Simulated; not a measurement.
Bk44+, configuration [Kr] 4d10 4f7.

Calculated with a radial shooting solver on a logarithmic mesh with Libxc functionals: Dirac Kohn-Sham, exchange-only PBE, spin-unpolarised, spherical densities, finite nucleus; open shells fill j = l - 1/2 first; Fermi nuclear charge, rms radius 5.82 fm (estimated from 0.836 A^(1/3) + 0.57 fm).

Energy parts (hartree):
| part | energy |
|---|---|
| total | -31024.3346 |
| kinetic | 39388.0788 |
| electron-nucleus | -77564.6608 |
| Hartree | 7601.7204 |
| exchange | -449.4731 |

Orbitals (lengths in bohr, moments of r in powers of bohr):
| orbital | occ. | eigenvalue (hartree) | <r^4> |
|---|---|---|---|
| 1s1/2 | 2 | -4907.805 | 1.473e-07 |
| 2s1/2 | 2 | -989.9702 | 0.00001940 |
| 2p1/2 | 2 | -959.9607 | 0.00001087 |
| 2p3/2 | 4 | -776.2339 | 0.00002255 |
| 3s1/2 | 2 | -302.9995 | 0.0006769 |
| 3p1/2 | 2 | -289.1406 | 0.0005658 |
| 3p3/2 | 4 | -245.8346 | 0.0009523 |
| 3d3/2 | 4 | -224.0101 | 0.0005909 |
| 3d5/2 | 6 | -215.4763 | 0.0006829 |
| 4s1/2 | 2 | -123.5771 | 0.01169 |
| 4p1/2 | 2 | -117.2050 | 0.01146 |
| 4p3/2 | 4 | -104.4382 | 0.01740 |
| 4d3/2 | 4 | -94.41968 | 0.01633 |
| 4d5/2 | 6 | -91.98905 | 0.01816 |
| 4f5/2 | 6 | -79.35590 | 0.01393 |
| 4f7/2 | 1 | -78.63290 | 0.01459 |

The highest occupied level is 4f7/2 at -2139.7 eV. Summed over all electrons, <r^2> = 2.938 bohr^2, which gives a Langevin (diamagnetic) susceptibility term of -2.33 x 10^-6 cm^3/mol. The density falls to 0.001 e/bohr^3 at r = 0.92 bohr.

The run behind this needed 0.12 s of wall time on one thread (processor not recorded).
